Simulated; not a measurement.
All-electron atom: Nb4+ in [Kr] 4d1.

Method: Dirac Kohn-Sham, PBE, spin-unpolarised, spherical densities, finite nucleus; open shells fill j = l - 1/2 first; Fermi nuclear charge, rms radius 4.324 fm; computed with a radial shooting solver on a logarithmic mesh with Libxc functionals.

Energy parts (Ry):
total: -7634.08723
kinetic: 7902.69587
electron-nucleus: -18309.77022
Hartree: 3008.01639
exchange-correlation: -235.02927

Orbitals (lengths in bohr, moments of r in powers of bohr):
| orbital | occ. | eigenvalue (Ry) | <1/r> | <r^4> | small-component weight |
|---|---|---|---|---|---|
| 1s1/2 | 2 | -1385.172 | 42.40 | 7.988e-06 | 2.23e-02 |
| 2s1/2 | 2 | -196.7129 | 9.626 | 0.001491 | 4.56e-03 |
| 2p1/2 | 2 | -180.8091 | 9.600 | 0.0009951 | 4.56e-03 |
| 2p3/2 | 4 | -173.7700 | 9.164 | 0.001108 | 4.42e-03 |
| 3s1/2 | 2 | -35.68894 | 3.276 | 0.07861 | 1.20e-03 |
| 3p1/2 | 2 | -29.70203 | 3.173 | 0.08237 | 1.15e-03 |
| 3p3/2 | 4 | -28.56071 | 3.068 | 0.09019 | 1.11e-03 |
| 3d3/2 | 4 | -17.99483 | 2.873 | 0.09786 | 9.94e-04 |
| 3d5/2 | 6 | -17.78216 | 2.846 | 0.1008 | 9.83e-04 |
| 4s1/2 | 2 | -7.59817 | 1.199 | 3.161 | 2.72e-04 |
| 4p1/2 | 2 | -5.89912 | 1.090 | 4.608 | 2.32e-04 |
| 4p3/2 | 4 | -5.73188 | 1.062 | 4.998 | 2.24e-04 |
| 4d3/2 | 1 | -3.20082 | 0.8157 | 14.74 | 1.42e-04 |
| 4d5/2 | 0 | -3.18107 | 0.8102 | 15.08 | 1.40e-04 |
| 5s1/2 | 0 | -2.57756 | 0.5049 | 80.81 | 7.05e-05 |
| 5p1/2 | 0 | -2.11547 | 0.4512 | 127.4 | 5.93e-05 |
| 5p3/2 | 0 | -2.08143 | 0.4438 | 134.9 | 5.81e-05 |

The highest occupied level is 4d3/2 at -43.549 eV. For comparison, the ionisation energy in NIST's Atomic Spectra Database is 50.573 eV (measured). In exact Kohn-Sham theory the highest level is minus the ionisation energy, but local and semilocal functionals leave it too shallow, through self-interaction and a potential that decays too fast; potentials with the right tail come closer. The electron density at the nucleus is 8.25e+04 e/bohr^3.

Beside tabulated values, note that spin-unpolarised runs miss the spin-polarisation part of the exchange energy of open shells.

The calculation behind this needed 0.11 s of wall time on one thread (processor not recorded).
